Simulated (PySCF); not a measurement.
Several orderings of computed values.

Each SMILES stands for a single optimised conformer of the isolated species, non-relativistic unless stated; the electronic structure was computed with PySCF and density fitting.

Dipoles, sizes and rotational constants follow the conformer. The torsions of the flexible species, by atom-mapped SMILES:
- `[CH:1]#[C:2][SiH:3][CH2:4][C:5]#[N:6]`: C2–Si3–C4–C5 -77°
- `[O-:1][CH:2][c:3]1[c:4]2[cH:5][cH:6][c:7]-2[c:8]1[SiH3:9]`: O1–C2–C3–C4 180°
- `[O:1]=[C:2]1[CH:3][C@H:4]([O:5][CH:6]([F:7])[F:8])[O:9][CH2:10]1`: C3–C4–O5–C6 179°, C4–O5–C6–F7 -75°
- `[CH+:1]=[C:2][C:3](=[O:4])/[CH:5]=[CH:6]\[F:7]`: C2–C3–C5–C6 180°
- `[O:1]=[C:2][O:3][c:4]1[cH:5][cH:6][cH:7][c:8](=[O:9])[o:10]1`: O1–C2–O3–C4 0°, C2–O3–C4–C5 -179°

The conformers of `O=C1CO[C@@H](O[C](F)F)C1` [doublet state] and `C[C@@H]1C[N][Si@@H](F)N1` [doublet state] aren't listed.

Question: Rank by smallest rotational constant, highest first (GFN2-xTB).
A. `[CH+]=[C]C(=O)/C=C\F` [radical]
B. `[O-][CH]C1=C2C=CC2=C1[SiH3]` [radical]
C. `[CH]1[C@@H](OCC1=O)OC(F)F` [radical]
D. `C#C[SiH]CC#N` [radical]

Answer: D (1.436 GHz), A (1.359 GHz), B (0.755 GHz), C (0.657 GHz).

Q: By how much do the two ends of that ranking differ?

A: By 0.779 GHz, between `C#C[SiH]CC#N` [doublet state] and `O=C1[CH][C@H](OC(F)F)OC1` [doublet state].

Question: Rank by isotropic g value, lowest first (unrestricted B3LYP/pcH-1, mean-field spin–orbit at GFN2-xTB geometries).
A. `O=[C]OC1=CC=CC(=O)O1` [radical]
B. `O=C1CO[C@@H](O[C](F)F)C1` [radical]
C. `C[C@@H]1C[N][Si@@H](F)N1` [radical]
D. `[O-][CH]c1c2ccc-2c1[SiH3]` [radical]
E. `[CH+]=[C]C(=O)/C=C\F` [radical]

Answer: A (2.00112), B (2.00335), D (2.00377), C (2.00533), E (2.00857).

Timing: 7 timed runs behind this (inputs of 10 to 15 atoms) took 35 s to 2.3 min of wall time each (median 91 s), on one thread of Arm Neoverse V1. The hosts were shared with other jobs, which can slow a run.
